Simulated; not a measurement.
Results of a calculation; reference values are marked as such.
Kr4+, 32 electrons, occupied as [Ar] 3d10 4s2 4p1 4d1 (not the ground configuration).

Level of theory: scalar-relativistic Kohn-Sham, r2SCAN, spin-polarised, spherical densities, finite nucleus; open shells are filled with parallel spins first; meta-GGA in the generalised Kohn-Sham scheme; Fermi nuclear charge, rms radius 4.1884 fm (a radial shooting solver on a logarithmic mesh with Libxc functionals).

Energy parts (Ry):
total: -5570.39884
kinetic: 5698.39636
electron-nucleus: -13297.21645
Hartree: 2218.42866
exchange-correlation: -190.00740

Orbitals (lengths in bohr, moments of r in powers of bohr; <r^-3> diverges for s and p1/2):
| orbital | occ. | eigenvalue (Ry) | <r^2> | <r^-3> |
|---|---|---|---|---|
| 1s up | 1 | -1047.853 | 0.002320 | - |
| 1s down | 1 | -1047.841 | 0.002319 | - |
| 2s up | 1 | -142.5798 | 0.03964 | - |
| 2s down | 1 | -142.5675 | 0.03963 | - |
| 2p up | 3 | -126.4298 | 0.03136 | 1496 |
| 2p down | 3 | -126.4135 | 0.03136 | 1496 |
| 3s up | 1 | -24.28923 | 0.3208 | - |
| 3s down | 1 | -24.27405 | 0.3209 | - |
| 3p up | 3 | -19.07999 | 0.3391 | 222.8 |
| 3p down | 3 | -19.06144 | 0.3389 | 222.5 |
| 3d up | 5 | -10.48831 | 0.3731 | 27.08 |
| 3d down | 5 | -10.46072 | 0.3705 | 27.13 |
| 4s up | 1 | -5.63803 | 2.305 | - |
| 4s down | 1 | -5.41946 | 2.267 | - |
| 4p up | 1 | -4.38313 | 2.858 | 27.68 |
| 4p down | 0 | -4.13205 | 2.765 | 29.21 |
| 4d up | 1 | -2.58578 | 4.799 | 2.492 |
| 4d down | 0 | -2.21759 | 4.207 | 2.936 |

The highest occupied level is 4d up at -35.181 eV. The configuration is held as typed, so some empty levels lie below it. Summed over all electrons, <r^2> = 18.90 bohr^2, which gives a Langevin (diamagnetic) susceptibility term of -15 x 10^-6 cm^3/mol. The electron density at the nucleus is 5.013e+04 e/bohr^3 (large components only). Spin moment in Bohr magnetons: 2. The density falls to 0.001 e/bohr^3 at r = 3.34 bohr. The spin density at the nucleus is -1.895 e/bohr^3 (1s -0.345, 2s -0.047, 3s 0.573, 4s -2.077).

The run behind this took 0.21 s of wall time on one thread (processor not recorded).
